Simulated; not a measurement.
All-electron atom: Rf III in [Rn] 5f14 7s2.

Method: scalar-relativistic Kohn-Sham, Slater X-alpha with alpha = 0.557, spin-polarised, spherical densities, point nucleus; computed with a radial shooting solver on a logarithmic mesh with Libxc functionals.

Energy parts (eV):
part                   energy
total             -1044937.49
kinetic            1318256.43
electron-nucleus  -2728873.09
Hartree             378453.58
exchange            -12774.42

Orbitals (lengths in bohr, moments of r in powers of bohr; <r^-3> diverges for s and p1/2; r(max) is where P^2 peaks):
| orbital | occ. | eigenvalue (eV) | r(max) | <r^-3> | <r^2> | <r> |
|---|---|---|---|---|---|---|
| 1s | 2 | -157997.8 | 0.006320 | - | 0.0001801 | 0.01120 |
| 2s | 2 | -31027.17 | 0.03939 | - | 0.002651 | 0.04703 |
| 2p | 6 | -24352.38 | 0.03525 | 81520 | 0.002583 | 0.04582 |
| 3s | 2 | -8128.881 | 0.1128 | - | 0.01711 | 0.1221 |
| 3p | 6 | -6329.683 | 0.1193 | 20760 | 0.01956 | 0.1297 |
| 3d | 10 | -5078.792 | 0.09818 | 2018 | 0.01651 | 0.1189 |
| 4s | 2 | -2221.144 | 0.2502 | - | 0.07723 | 0.2616 |
| 4p | 6 | -1638.610 | 0.2747 | 5804 | 0.09444 | 0.2885 |
| 4d | 10 | -1162.883 | 0.2772 | 525.7 | 0.1020 | 0.2979 |
| 4f | 14 | -693.8060 | 0.2355 | 122.2 | 0.09485 | 0.2862 |
| 5s | 2 | -537.6760 | 0.5048 | - | 0.3082 | 0.5250 |
| 5p | 6 | -348.2047 | 0.5708 | 1561 | 0.4060 | 0.6013 |
| 5d | 10 | -182.0511 | 0.6339 | 119.9 | 0.5424 | 0.6911 |
| 5f | 14 | -31.4696 | 0.7477 | 15.99 | 1.096 | 0.9529 |
| 6s | 2 | -92.3999 | 1.047 | - | 1.458 | 1.142 |
| 6p | 6 | -48.3860 | 1.287 | 240.6 | 2.395 | 1.459 |
| 7s | 2 | -18.5779 | 2.576 | - | 9.310 | 2.889 |

The highest occupied level is 7s at -18.578 eV. The density falls to 0.001 e/bohr^3 at r = 4.31 bohr. For comparison, the ionisation energy in NIST's Atomic Spectra Database is 23.84 eV (theoretical). In exact Kohn-Sham theory the highest level is minus the ionisation energy, but local and semilocal functionals leave it too shallow, through self-interaction and a potential that decays too fast; potentials with the right tail come closer.

Beside tabulated values, note that scalar-relativistic runs lack spin-orbit coupling.

The calculation behind this needed 0.5 s (wall time) on one thread (processor not recorded).
